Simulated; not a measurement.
C$_{3}$H$_{3}$, doublet (typed; the unrestricted solution is spin-contaminated), at a GFN2-xTB geometry. Base run: the program with HF/6-31G.

The input:
Input:
```yaml
crystal:
  periodic: [false, false, false]
  atoms:
    - {symbol: C, position_ang: [1.30815180, -0.19129891, 0.14654059]}
    - {symbol: C, position_ang: [0.10901014, -0.01594121, 0.01221143]}
    - {symbol: C, position_ang: [-1.22056561, 0.17849066, -0.13672909]}
    - {symbol: H, position_ang: [2.33913641, -0.34206600, 0.26203260]}
    - {symbol: H, position_ang: [-1.59247811, 1.02636034, -0.68281534]}
    - {symbol: H, position_ang: [-1.92623626, -0.51179755, 0.28864513]}
basis:
  gaussian:
    orbitals: 6-31G
hamiltonian:
  xc: hf
magnetization: {spin_polarized: true, initial_magnetization: 1}
```

The base run was repeated with changes; each row names its change, and settings that it needs were set with it.

```json
[
 {"change": "base", "ΔE vs base (kcal/mol)": "0.000", "<S^2>": "1.006"},
 {"change": "charge = 0; multiplicity = 4", "ΔE vs base (kcal/mol)": "114.7", "<S^2>": "3.869"},
 {"change": "charge = 1; multiplicity = 3", "ΔE vs base (kcal/mol)": "213.4", "<S^2>": "2.136"},
 {"change": "reference = restricted open-shell", "ΔE vs base (kcal/mol)": "___", "<S^2>": "0.750"},
 {"change": "charge = 1; multiplicity = 1", "ΔE vs base (kcal/mol)": "189.0", "<S^2>": "0.000"},
 {"change": "charge = 1; multiplicity = 3; reference = restricted open-shell", "ΔE vs base (kcal/mol)": "___", "<S^2>": "2.000"},
 {"change": "charge = 2; multiplicity = 2", "ΔE vs base (kcal/mol)": "574.1", "<S^2>": "0.786"},
 {"change": "charge = -1; multiplicity = 1", "ΔE vs base (kcal/mol)": "37.87", "<S^2>": "0.000"},
 {"change": "charge = 0; multiplicity = 6", "ΔE vs base (kcal/mol)": "256.8", "<S^2>": "8.800"},
 {"change": "charge = 2; multiplicity = 2; reference = restricted open-shell", "ΔE vs base (kcal/mol)": "___", "<S^2>": "0.750"}
]
```

Q: Fill in the missing entries.

A: 
- reference = restricted open-shell, ΔE vs base (kcal/mol): 11.65
- charge = 1; multiplicity = 3; reference = restricted open-shell, ΔE vs base (kcal/mol): 224.2
- charge = 2; multiplicity = 2; reference = restricted open-shell, ΔE vs base (kcal/mol): 575.3

All states are at the same geometry, so the differences are vertical. Another spin state of an ion may lie lower. Anions depend strongly on diffuse functions, and one that lies above the neutral species isn't bound at this level. A row whose <S^2> is well above S(S+1) is a mixture of spin states.
